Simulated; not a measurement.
Results of a calculation; reference values are marked as such.
Bi III, 81 electrons, occupied as [Xe] 4f14 5d9 6s2 6p1 6d1 (not the ground configuration).

Code: a radial shooting solver on a logarithmic mesh with Libxc functionals. Model: scalar-relativistic Kohn-Sham, BLYP, spin-polarised, spherical densities, finite nucleus; open shells are filled with parallel spins first (spin-orbit coupling, left out, can overturn this in heavy ions); Fermi nuclear charge, rms radius 5.5211 fm.

Energy parts (Ry):
| part | energy |
|---|---|
| total | -43046.2443 |
| kinetic | 48790.3626 |
| electron-nucleus | -107410.8621 |
| Hartree | 16363.3748 |
| exchange-correlation | -789.1195 |

Orbitals (lengths in bohr, moments of r in powers of bohr; <r^-3> diverges for s and p1/2; r(90%) holds 90 % of the orbital's charge):
| orbital | occ. | eigenvalue (Ry) | <r^-3> | r(90%) | <r^2> |
|---|---|---|---|---|---|
| 1s up | 1 | -6662.858 | - | 0.0290 | 0.0003463 |
| 1s down | 1 | -6662.857 | - | 0.0290 | 0.0003463 |
| 2s up | 1 | -1198.911 | - | 0.103 | 0.005245 |
| 2s down | 1 | -1198.901 | - | 0.103 | 0.005245 |
| 2p up | 3 | -1026.349 | 31040 | 0.0988 | 0.004485 |
| 2p down | 3 | -1026.340 | 31040 | 0.0988 | 0.004485 |
| 3s up | 1 | -290.9063 | - | 0.252 | 0.03370 |
| 3s down | 1 | -290.9015 | - | 0.252 | 0.03370 |
| 3p up | 3 | -241.5796 | 7233 | 0.260 | 0.03501 |
| 3p down | 3 | -241.5743 | 7233 | 0.260 | 0.03501 |
| 3d up | 5 | -191.9121 | 871.6 | 0.244 | 0.02901 |
| 3d down | 5 | -191.9042 | 871.6 | 0.244 | 0.02901 |
| 4s up | 1 | -68.27657 | - | 0.540 | 0.1604 |
| 4s down | 1 | -68.26580 | - | 0.540 | 0.1605 |
| 4p up | 3 | -52.10549 | 1792 | 0.583 | 0.1841 |
| 4p down | 3 | -52.09521 | 1791 | 0.583 | 0.1841 |
| 4d up | 5 | -33.58886 | 191.5 | 0.628 | 0.2059 |
| 4d down | 5 | -33.57702 | 191.5 | 0.628 | 0.2058 |
| 4f up | 7 | -13.19785 | 39.38 | 0.698 | 0.2319 |
| 4f down | 7 | -13.18344 | 39.41 | 0.697 | 0.2316 |
| 5s up | 1 | -13.55391 | - | 1.18 | 0.7689 |
| 5s down | 1 | -13.49881 | - | 1.18 | 0.7678 |
| 5p up | 3 | -8.98408 | 347.7 | 1.35 | 1.0000 |
| 5p down | 3 | -8.92123 | 348.7 | 1.35 | 0.9986 |
| 5d up | 5 | -3.84908 | 25.66 | 1.79 | 1.651 |
| 5d down | 4 | -3.77946 | 25.74 | 1.78 | 1.646 |
| 5f up | 0 | -0.49293 | 0.2942 | 6.42 | 19.33 |
| 6s up | 1 | -2.62668 | - | 2.85 | 4.441 |
| 6s down | 1 | -2.54748 | - | 2.85 | 4.427 |
| 6p up | 1 | -1.69790 | 44.39 | 3.57 | 6.855 |
| 6p down | 0 | -1.61527 | 44.45 | 3.59 | 6.904 |
| 6d up | 1 | -0.80689 | 2.242 | 5.46 | 15.78 |
| 7s up | 0 | -0.86364 | - | 6.23 | 21.75 |

The highest occupied level is 6d up at -10.978 eV. The configuration is held as typed, so some empty levels lie below it. Summed over all electrons, <r^2> = 61.21 bohr^2, which gives a Langevin (diamagnetic) susceptibility term of -48.5 x 10^-6 cm^3/mol.

The run behind this took 0.44 s on one thread (processor not recorded).
